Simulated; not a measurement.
Reactions of ClH₂InSe (`[Cl][InH][SeH]`).

Gas-phase electronic energies from the program, PBE0-D4/def2-TZVP geometries. CBS: MP2 limit from def2 TZ/QZ plus the TZ coupled-cluster correction, frozen cores. This one scheme is used for every species, atoms too. DFT in def2-TZVPP. B3LYP here is the variant with VWN-RPA as its local correlation; programs differ in this. No spin–orbit coupling; open shells (•) take unrestricted orbitals. Spin–orbit coupling would lower the free atoms: a little for Cl; clearly for Se; strongly for In. def2 core potentials past Kr. For Ge, In, Sb, Se, Sn outer-core shells are correlated without core-valence functions, so the limit isn't a true one: a few kJ/mol of doubt a bond, and 10 to 20 or more in all where bonds break to atoms. Scalar relativity is left out up to krypton. Each species was taken in one conformer, which may not be the lowest. Close contacts that the SMILES don't draw, and that count in the energies: Al···F 2.07 Å in `CC(F)[BH][AlH2]`.

```csv
reaction,CCSD(T)/CBS(def2) (kJ/mol)
`[Cl][InH][SeH]` + H–F → `[F][InH][SeH]` + HCl,?
`[Cl][InH][SeH]` + `[F][GeH]([F])[F]` → `[F][Ge]([F])([F])[SeH]` + `[Cl][InH2]`,64
`[Cl][InH][SeH]` + `ClC1CO1` → `[Cl][InH][Cl]` + `[SeH]C1CO1`,-8
`[Cl][InH][SeH]` + `C=CC` → `C=C(C)[SeH]` + `[Cl][InH2]`,152
`[Cl][InH][SeH]` → Cl• + 2 H• + In• + Se•,1178
`[Cl][InH][SeH]` + `CCNC` → `CC[N](C)[InH][Cl]` + H₂Se,94
`[Cl][InH][SeH]` + `C#[C][GeH]([CH3])[F]` → `C#[C][InH][Cl]` + `[CH3][GeH]([F])[SeH]`,44
`[Cl][InH][SeH]` + `[F][Sb]([Cl])[Cl]` → `[F][InH][SeH]` + `[Cl][Sb]([Cl])[Cl]`,?
`[Cl][InH][SeH]` + `CC(F)[BH][AlH2]` → `[F][In]([Cl])[SeH]` + `CC[BH][AlH2]`,-105
`[Cl][InH][SeH]` + `[CH3][SnH2][SeH]` → `[SeH][SnH2][SeH]` + `[CH3][InH][Cl]`,?
```

Fill in the missing values. (Estimate.)

The calculation gave: `[Cl][InH][SeH]` + H–F → `[F][InH][SeH]` + HCl: +57.1 kJ/mol; `[Cl][InH][SeH]` + `[F][Sb]([Cl])[Cl]` → `[F][InH][SeH]` + `[Cl][Sb]([Cl])[Cl]`: +36.6 kJ/mol; `[Cl][InH][SeH]` + `[CH3][SnH2][SeH]` → `[SeH][SnH2][SeH]` + `[CH3][InH][Cl]`: +32.4 kJ/mol.

Largest T1 diagnostic: 0.015, for In•.

Wall-clock times of runs on species here (2 to 15 atoms): PBE0-D4/def2-TZVPP single point (26 runs), 0.15 to 12 s each on 2 to 4 threads, plus one NVIDIA H100 GPU for one of the runs; PBE0-D4/def2-TZVP vibrational analysis (24 runs), 1.2 s to 3.8 min each on 2 to 4 threads. They ran on various AMD EPYC and Arm Neoverse processors (where recorded). Some hosts and some GPUs were shared, so the times are rough. The program was a development build.
